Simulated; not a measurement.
Polarisability of the thorium ion Th4+, [Rn], at imaginary frequency. Method: scalar-relativistic Kohn-Sham, LDA (Slater exchange, VWN5 correlation), spin-polarised, spherical densities, finite nucleus; Fermi nuclear charge, rms radius 5.7848 fm; computed with a radial shooting solver on a logarithmic mesh with Libxc functionals. Response by self-consistent Sternheimer equations with the Hartree and adiabatic LDA kernel, the relativistic mass of each level held fixed and spin-orbit coupling left out.

| w (hartree) | alpha1(iw) (bohr^3) | alpha2(iw) (bohr^5) |
|---|---|---|
| 0.00266 | 7.681 | 28.60 |
| 0.0143 | 7.680 | 28.60 |
| 0.0360 | 7.673 | 28.57 |
| 0.0697 | 7.652 | 28.48 |
| 0.118 | 7.596 | 28.25 |
| 0.186 | 7.474 | 27.75 |
| 0.280 | 7.228 | 26.77 |
| 0.413 | 6.768 | 25.01 |
| 0.605 | 5.985 | 22.16 |
| 0.892 | 4.826 | 18.12 |
| 1.35 | 3.424 | 13.19 |
| 2.12 | 2.097 | 8.119 |
| 3.59 | 1.085 | 3.944 |
| 6.94 | 0.4248 | 1.372 |
| 17.5 | 0.1007 | 0.2615 |

Static values: alpha1 = 7.681 bohr^3 (1.138 angstrom^3; uncoupled 13.03), alpha2 = 28.60 bohr^5, alpha3 = 179.8 bohr^7. C6 = 54.95, C8 = 1024, triple-dipole C9 = 301.1 atomic units. One-pole (London) frequency 4 C6 / (3 alpha1^2) = 1.242 hartree, against 2.032 for minus the highest occupied eigenvalue.

Cost: the calculation behind this took 1.6 s (wall time) on one thread (processor not recorded).
